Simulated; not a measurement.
The numbers below are computed, except where a source is named.
Correlation energies from several functionals, in hartree. Species: Re [Xe] 4f14 5d5 6s2; No [Rn] 5f14 7s2. Level of theory: non-relativistic Kohn-Sham, r2SCAN, spin-polarised, spherical densities, point nucleus; meta-GGA in the generalised Kohn-Sham scheme (a radial shooting solver on a logarithmic mesh with Libxc functionals). Every spin shell is full or empty, so the densities are truly spherical. Functionals are evaluated on that one density, not self-consistently.

[
 {"functional": "PW92", "Re": "-7.6665", "No": "-10.973"},
 {"functional": "Wigner", "Re": "-3.9439", "No": "-5.5273"},
 {"functional": "Chachiyo", "Re": "-7.5760", "No": "-10.863"},
 {"functional": "PBE", "Re": "-4.4760", "No": "-6.6177"},
 {"functional": "PBEsol", "Re": "-5.0207", "No": "-7.3637"},
 {"functional": "LYP", "Re": "-3.9900", "No": "-5.6498"},
 {"functional": "AM05", "Re": "-7.2150", "No": "-10.394"},
 {"functional": "revTPSS", "Re": "-4.5136", "No": "-6.6640"},
 {"functional": "SCAN", "Re": "-4.5350", "No": "-6.6863"},
 {"functional": "B95", "Re": "-5.5403", "No": "-8.2702"},
 {"functional": "Tao-Mo", "Re": "-4.3708", "No": "-6.4984"}
]

Of two timed runs behind this, the shorter took 0.43 s of wall time and the longer 0.51 s, on one thread (processor not recorded).
